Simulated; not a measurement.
C2H8O2Si⁺, that is Si(OMe)2H2 with one electron fewer. Charge 1, multiplicity 2. Geometry PBE0-D4/def2-SVP; atoms count from 1.

| atom | x (Å) | y (Å) | z (Å) |
| --- | --- | --- | --- |
| Si1 | -0.260 | -1.034 | -0.758 |
| O2 | 1.026 | 0.071 | -0.677 |
| C3 | 2.179 | 0.074 | 0.108 |
| H4 | 2.388 | -0.899 | 0.576 |
| H5 | 2.110 | 0.882 | 0.859 |
| H6 | 3.012 | 0.367 | -0.564 |
| O7 | -1.079 | -0.280 | 0.523 |
| C8 | -1.959 | 0.801 | 0.533 |
| H9 | -2.350 | 1.052 | -0.464 |
| H10 | -1.470 | 1.669 | 1.011 |
| H11 | -2.790 | 0.519 | 1.214 |
| H12 | 0.120 | -2.384 | -0.305 |
| H13 | -0.929 | -0.837 | -2.056 |

Question: Estimate the Mulliken populations from the PBE0/def2-TZVP orbitals of the program.

Answer: 
```
atom  charge (e)  spin (α − β)
 Si1        0.45         -0.05
  O2       -0.17          0.42
  C3       -0.21          0.01
  H4        0.17          0.00
  H5        0.19          0.04
  H6        0.21          0.06
  O7       -0.17          0.42
  C8       -0.21          0.01
  H9        0.17          0.00
 H10        0.19          0.04
 H11        0.21          0.06
 H12        0.08          0.00
 H13        0.08          0.00
```
Mulliken values depend strongly on the basis.

Question: Where does the spin sit?

Answer: Summed by element: Si -0.05, O 0.84, C 0.02, H 0.19, of 1 unpaired in all. Largest on single atoms: O7 0.42, O2 0.42, H11 0.06.

Question: And the Mayer bond orders between heavy atoms (over 0.3)?

Answer: Si1–O2 1.02 (1.70 Å); Si1–O7 1.02 (1.70 Å); O2–C3 0.94 (1.39 Å); O7–C8 0.94 (1.39 Å).
